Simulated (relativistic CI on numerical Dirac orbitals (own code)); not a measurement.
Bk22+: computed level list

Method of calculation: Dirac-Coulomb-Breit CI, orbitals from a KLI potential per configuration, model QED (radiative potential, 1s self-energy scaled to tabulated hydrogen-like ionisation energies), unscaled Slater integrals (own radial code, finite nucleus).

CI space (outside the closed core [Kr] 4d10 4f14): 5s2.5p6.5d7, 5s2.5p6.5d6.5f, 5s2.5p5.5d8, 5s2.5p6.5d6.6s, 5s2.5p4.5d9, 5s2.5p6.5d6.5g, 5s.5p6.5d8, 5s2.5p6.5d6.6p, 5s2.5p6.5d5.6s2, 5s2.5p6.5d5.5f.6s, 5s2.5p6.5d6.6d, 5p6.5d9, 5s2.5p6.5d5.6p2, 5s2.5p6.5d6.7s, 5s.5p5.5d9, 5s.5p6.5d6.6s2. Levels of other configurations are missing.

| No. | Configuration | Term | J | E (cm⁻¹) | % | Lifetime (s) | jj configuration (%) |
| --- | --- | --- | --- | --- | --- | --- | --- |
| 41 | 5s2.5p6.5d6.5f | 4G° | 9/2 | 1111772 | 18 | 8.90e-11 | 5d5/2^2 5f5/2 (73) |
| 42 | 5p5.5d8(3F) | 2D° | 5/2 | 1114820 | 18 | 6.31e-11 | 5d5/2^2 5f5/2 (42) |
| 43 | 5d6(3P).5f | 4F° | 7/2 | 1116749 | 25 | 1.77e-10 | 5d5/2^2 5f5/2 (76) |
| 44 | 5d6(3P).5f | 4F° | 3/2 | 1117994 | 20 | 7.74e-11 | 5d5/2^2 5f5/2 (40) |
| 45 | 5d6(3P).5f | 4F° | 7/2 | 1121877 | 25 | 2.78e-11 | 5d5/2^2 5f7/2 (67) |
| 46 | 5d6(5D).5f | 4H° | 13/2 | 1122576 | 27 | 3.57e-08 | 5d5/2^2 5f5/2 (53) |
| 47 | 5d6(3F).5f | 4I° | 15/2 | 1122612 | 39 |  | 5d5/2^2 5f7/2 (94) |
| 48 | 5d6(3P).5f | 4G° | 11/2 | 1137669 | 37 | 4.86e-09 | 5d5/2^2 5f7/2 (87) |
| 49 | 5d6(3P).5f | 2G° | 9/2 | 1138841 | 21 | 3.24e-11 | 5d5/2^2 5f7/2 (53) |
| 50 | 5d6(1S).5f | 2F° | 5/2 | 1141496 | 20 | 3.82e-11 | 5d5/2^2 5f5/2 (32) |
| 51 | 5d6(3P).5f | 4F° | 9/2 | 1141606 | 25 | 3.07e-11 | 5d5/2^2 5f7/2 (59) |
| 52 | 5p5.5d8(3F) | 4F° | 7/2 | 1142877 | 30 | 6.19e-11 | 5p3/2^3 5d3/2^3 5d5/2^5 (78) |
| 53 | 5p5.5d8(3F) | 4G° | 9/2 | 1143276 | 34 | 9.13e-11 | 5p3/2^3 5d3/2^3 5d5/2^5 (63) |
| 54 | 5p5.5d8(3P) | 2S° | 1/2 | 1144502 | 26 | 3.16e-11 | 5p3/2^3 5d3/2^3 5d5/2^5 (54) |
| 55 | 5p5.5d8(3F) | 4D° | 5/2 | 1147558 | 22 | 4.65e-11 | 5p3/2^3 5d3/2^3 5d5/2^5 (39) |
| 56 | 5d6(5D).6s | 6D | 7/2 | 1147699 | 65 | 1.54e-07 | 5d3/2^3 5d5/2^3 6s (93) |
| 57 | 5d6(3P).5f | 4D° | 3/2 | 1149900 | 27 | 2.17e-11 | 5d3/2^3 5d5/2^3 5f5/2 (35) |
| 58 | 5d6(1G).5f | 2I° | 11/2 | 1153362 | 15 | 1.28e-11 | 5d5/2^2 5f7/2 (44) |
| 59 | 5p5.5d8(3F) | 2D° | 3/2 | 1153724 | 24 | 3.78e-11 | 5p3/2^3 5d3/2^3 5d5/2^5 (57) |
| 60 | 5d6(5D).6s | 6D | 9/2 | 1155555 | 40 | 9.66e-08 | 5d3/2^3 5d5/2^3 6s (93) |
| 61 | 5d6(5D).5f | 4P° | 1/2 | 1159238 | 25 | 1.86e-11 | 5d5/2^2 5f7/2 (30) |
| 62 | 5p5.5d8(3P) | 4S° | 3/2 | 1161921 | 18 | 3.32e-11 | 5p3/2^3 5d3/2^3 5d5/2^5 (45) |
| 63 | 5d6(5D).6s | 6D | 3/2 | 1163520 | 40 | 6.87e-08 | 5d3/2^3 5d5/2^3 6s (94) |
| 64 | 5d6(5D).6s | 4D | 5/2 | 1165667 | 43 | 3.58e-08 | 5d3/2^3 5d5/2^3 6s (96) |
| 65 | 5p5.5d8(3P) | 4P° | 5/2 | 1165810 | 19 | 2.94e-11 | 5p3/2^3 5d3/2^3 5d5/2^5 (47) |
| 66 | 5p5.5d8(3P) | 4P° | 5/2 | 1166304 | 22 | 3.87e-11 | 5p3/2^3 5d3/2^3 5d5/2^5 (45) |
| 67 | 5p5.5d8(1G) | 2G° | 7/2 | 1167624 | 22 | 6.25e-11 | 5p3/2^3 5d3/2^3 5d5/2^5 (42) |
| 68 | 5d6(5D).6s | 4D | 7/2 | 1169278 | 47 | 3.54e-08 | 5d3/2^3 5d5/2^3 6s (99) |
| 69 | 5d6(5D).6s | 4D | 1/2 | 1170063 | 49 | 4.64e-08 | 5d3/2^3 5d5/2^3 6s (95) |
| 70 | 5d6(3G).6s | 4G | 11/2 | 1173207 | 54 | 9.07e-08 | 5d3/2^3 5d5/2^3 6s (100) |
| 71 | 5p5.5d8(1G) | 2G° | 7/2 | 1174052 | 22 | 8.72e-11 | 5p3/2^3 5d3/2^3 5d5/2^5 (50) |
| 72 | 5d6(1G).5f | 2D° | 3/2 | 1175433 | 22 | 1.72e-11 | 5d5/2^2 5f7/2 (52) |
| 73 | 5d6(3H).6s | 4H | 13/2 | 1176063 | 70 | 7.23e-08 | 5d3/2^3 5d5/2^3 6s (99) |
| 74 | 5p5.5d8(3P) | 4D° | 5/2 | 1176240 | 26 | 3.56e-11 | 5p3/2^3 5d3/2^3 5d5/2^5 (59) |
| 75 | 5d6(5D).5f | 4G° | 7/2 | 1178654 | 16 | 8.73e-11 | 5d3/2^3 5d5/2^3 5f5/2 (35) |
| 76 | 5d6(5D).5f | 6G° | 9/2 | 1179280 | 29 | 2.28e-10 | 5d3/2^3 5d5/2^3 5f5/2 (81) |
| 77 | 5d6(3P).5f | 4G° | 7/2 | 1182736 | 18 | 1.93e-11 | 5d5/2^2 5f7/2 (42) |
| 78 | 5d6(1G).5f | 2F° | 5/2 | 1183400 | 20 | 1.79e-11 | 5d5/2^2 5f7/2 (41) |
| 79 | 5d6(5D).5f | 6D° | 1/2 | 1183470 | 44 | 8.90e-11 | 5d3/2^3 5d5/2^3 5f5/2 (82) |
| 80 | 5p5.5d8(1G) | 2G° | 9/2 | 1184708 | 29 | 3.25e-11 | 5p3/2^3 5d3/2^3 5d5/2^5 (48) |
| 81 | 5d6(3G).6s | 2G | 9/2 | 1186246 | 44 | 3.88e-08 | 5d3/2^3 5d5/2^3 6s (98) |
| 82 | 5d6(3H).5f | 4I° | 11/2 | 1187327 | 25 | 2.38e-10 | 5d3/2^3 5d5/2^3 5f5/2 (61) |
| 83 | 5d6(3P).5f | 4D° | 7/2 | 1187995 | 23 | 7.42e-11 | 5d5/2^2 5f7/2 (43) |
| 84 | 5d6(3H).6s | 2H | 11/2 | 1188090 | 52 | 4.00e-08 | 5d3/2^3 5d5/2^3 6s (99) |
| 85 | 5d6(5D).5f | 6D° | 3/2 | 1188318 | 19 | 1.17e-10 | 5d3/2^3 5d5/2^3 5f5/2 (72) |
| 86 | 5p5.5d8(1G) | 2H° | 11/2 | 1190059 | 50 | 1.42e-10 | 5p3/2^3 5d3/2^3 5d5/2^5 (55) |
| 87 | 5s2.5p6.5d6.5f | 4D° | 5/2 | 1190184 | 14 | 4.91e-11 | 5d3/2^3 5d5/2^3 5f5/2 (68) |
| 88 | 5s2.5p6.5d6.5f | 2G° | 9/2 | 1191269 | 17 | 3.58e-10 | 5d3/2^3 5d5/2^3 5f5/2 (78) |
| 89 | 5d6(3F).6s | 4F | 5/2 | 1191309 | 31 | 5.65e-08 | 5d3/2^3 5d5/2^3 6s (93) |
| 90 | 5d6(3F).6s | 4F | 3/2 | 1193206 | 49 | 4.99e-08 | 5d3/2^3 5d5/2^3 6s (97) |
| 91 | 5d6(3D).6s | 4D | 7/2 | 1193784 | 31 | 5.55e-08 | 5d3/2^3 5d5/2^3 6s (98) |
| 92 | 5s2.5p6.5d6.5f | 4D° | 3/2 | 1196059 | 21 | 9.74e-11 | 5d3/2^3 5d5/2^3 5f5/2 (72) |
| 93 | 5d6(3G).5f | 4I° | 13/2 | 1196096 | 24 | 5.37e-08 | 5d3/2^3 5d5/2^3 5f5/2 (64) |
| 94 | 5d6(3G).6s | 4G | 5/2 | 1197638 | 24 | 4.77e-08 | 5d3/2^3 5d5/2^3 6s (97) |
| 95 | 5d6(3G).5f | 4G° | 11/2 | 1198201 | 50 | 5.74e-10 | 5d3/2^3 5d5/2^3 5f5/2 (64) |
| 96 | 5d6(3G).5f | 2D° | 5/2 | 1199573 | 23 | 4.74e-10 | 5d3/2^3 5d5/2^3 5f5/2 (83) |
| 97 | 5d6(3G).5f | 4H° | 13/2 | 1201763 | 27 | 7.54e-09 | 5d3/2^3 5d5/2^3 5f7/2 (67) |
| 98 | 5d6(3D).5f | 4D° | 7/2 | 1203156 | 20 | 1.86e-10 | 5d3/2^3 5d5/2^3 5f5/2 (69) |
| 99 | 5d6(3G).5f | 4H° | 7/2 | 1203962 | 26 | 5.59e-11 | 5d3/2^3 5d5/2^3 5f5/2 (54) |
| 100 | 5d6(1F).5f | 2I° | 11/2 | 1206577 | 36 | 2.00e-09 | 5d3/2^3 5d5/2^3 5f5/2 (63) |
| 101 | 5d6(3G).5f | 4K° | 15/2 | 1207611 | 38 |  | 5d3/2^3 5d5/2^3 5f5/2 (83) |
| 102 | 5d6(5D).5f | 4F° | 9/2 | 1208455 | 33 | 1.94e-10 | 5d3/2^3 5d5/2^3 5f7/2 (77) |
| 103 | 5d6(3P).5f | 4G° | 5/2 | 1210465 | 33 | 8.66e-11 | 5d3/2^3 5d5/2^3 5f5/2 (50) |
| 104 | 5s2.5p6.5d6.5f | 4H° | 13/2 | 1210662 | 21 | 1.25e-08 | 5d3/2^3 5d5/2^3 5f5/2 (77) |
| 105 | 5d6(3H).5f | 4H° | 11/2 | 1211661 | 25 | 1.38e-10 | 5d3/2^3 5d5/2^3 5f7/2 (75) |
| 106 | 5d6(3F).5f | 4D° | 1/2 | 1211670 | 42 | 1.57e-10 | 5d3/2^3 5d5/2^3 5f5/2 (81) |
| 107 | 5d6(3H).5f | 4L° | 17/2 | 1212223 | 36 |  | 5d3/2^3 5d5/2^3 5f5/2 (91) |
| 108 | 5d6(3P).6s | 4P | 1/2 | 1213080 | 61 | 5.32e-08 | 5d3/2^3 5d5/2^3 6s (89) |
| 109 | 5s2.5p6.5d6.5f | 4G° | 5/2 | 1213365 | 19 | 1.43e-10 | 5d3/2^3 5d5/2^3 5f5/2 (68) |
| 110 | 5d6(3P).6s | 4P | 3/2 | 1215366 | 44 | 8.51e-08 | 5d3/2^3 5d5/2^3 6s (93) |

Energies count from the lowest computed level; ° marks odd parity; lifetimes are radiative, by E1, M1, E2, M2 decay to levels of this space only; some are left blank where a channel outside the calculation adds to the decay or the decay crosses a small, uncertain gap. Percentages are summed over parent terms; the parents shown are those of the largest component, closed shells are left out there. Filled j subshells are mostly left out of the jj labels.

The mean weight of the leading LS term, summed over parents, in these 70 levels is 31 %, and that of the leading jj configuration (from the same eigenvectors) 68 %, so jj coupling describes them better and the LS labels are nominal.

At this charge energies of transitions that change n are usually good to better than 1 %, and those within a shell (Δn = 0) to a few per cent. Terms inside the open d or f shell come out 10 to 20 % too wide with unscaled integrals.

LS names give the leading component of a level, which can be under half, so a name can repeat, a term be missing and a line seem to break the LS rules.

Timing: the calculation behind this took 2.5 s (wall time) on one thread (processor not recorded).
